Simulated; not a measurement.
The nuclear charge of the nobelium ion No+ is varied continuously with 101 electrons held in [Rn] 5f14 7s1. Calculated with a radial shooting solver on a logarithmic mesh with Libxc functionals: Dirac Kohn-Sham, BLYP, spin-unpolarised, spherical densities, finite nucleus; Fermi nuclear charge, rms radius 5.9 fm (estimated from 0.836 A^(1/3) + 0.57 fm). By the Hellmann-Feynman theorem dE/dZ = E(electron-nucleus)/Z, the electronic potential at the nucleus (averaged over a nucleus of fixed radius).

| Z | E (hartree) | E(electron-nucleus)/Z (hartree) | HOMO | e(HOMO) (eV) | <r> HOMO (bohr) |
|---|---|---|---|---|---|
| 101.5 | -36284.4329 | -948.435 | 5f7/2 | -4.986 | 1.136 |
| 102 | -36760.9503 | -957.647 | 7s1/2 | -9.868 | 3.410 |
| 102.5 | -37242.0928 | -966.937 | 7s1/2 | -13.926 | 3.180 |
| 103 | -37727.9017 | -976.313 | 7s1/2 | -18.334 | 2.996 |

The central difference of E at Z = 102 is -957.660 hartree, to compare with the third column; the second derivative is -18.5 hartree. No converged solution with all levels bound was reached at Z = 101.

Run times: 5 timed runs behind this (1 unconverged or failed) lasted 0.26 to 1.3 s of wall time each (median 0.26 s), on one thread (processor not recorded).
